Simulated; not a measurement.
Program: an electronic-structure code.

Input:

```yaml
crystal:
  periodic: [false, false, false]
  atoms:
    - { symbol: C, position_ang: [-1.51212, -0.7957, 0.12444] }
    - { symbol: Sn, position_ang: [0.405615, -0.292776, -0.804214] }
    - { symbol: O, position_ang: [1.521469, 0.673325, 1.059762] }
    - { symbol: B, position_ang: [1.580848, 1.472689, 0.065461] }
    - { symbol: I, position_ang: [2.311736, 3.399162, -0.474177] }
    - { symbol: H, position_ang: [-2.165474, 0.093945, 0.190361] }
    - { symbol: H, position_ang: [-1.300416, -1.186013, 1.13934] }
    - { symbol: H, position_ang: [-2.011358, -1.583656, -0.472544] }
    - { symbol: H, position_ang: [1.258101, -1.827377, -0.845428] }
basis:
  gaussian: { orbitals: def2-SVP }
hamiltonian:
  xc: pbe
neb:
  order_check: false
  images: 5
  f_tol: 0.03
  max_iterations: 8
  optimiser: lbfgs
  climbing: immediate
  final_atoms:
    - { symbol: C, position_ang: [-1.8579139, -0.91322797, 0.31710568] }
    - { symbol: Sn, position_ang: [0.11937109, -1.43690187, -0.50934871] }
    - { symbol: O, position_ang: [0.81400355, 0.51296341, -0.1224272] }
    - { symbol: B, position_ang: [2.04812644, 0.9396235, -0.38027767] }
    - { symbol: I, position_ang: [2.57458001, 3.00500773, 0.10509725] }
    - { symbol: H, position_ang: [-2.08750306, 0.14418934, 0.07641918] }
    - { symbol: H, position_ang: [-1.80975624, -1.0032489, 1.42458945] }
    - { symbol: H, position_ang: [-2.66392264, -1.57845388, -0.05179875] }
  initial_path: idpp
```

Command:

```bash
$ dft run input.yaml --threads 2 --pin off --max-ram 3072MiB --backend cpu --events-out ev --progress --plain --runs-dir out
```

Question: What does the program answer?

Answer: The program refused the input.

```
Error: invalid value for `neb.final_atoms`: lists 8 atoms but crystal.atoms has 9 — the final endpoint must contain the same atoms in the same order
```

The PBE/def2-SVP path search behind this (9 atoms in its input) lasted 0.02 s of wall time on 2 threads of Arm Neoverse V2. The host was shared, and the program was a development build.
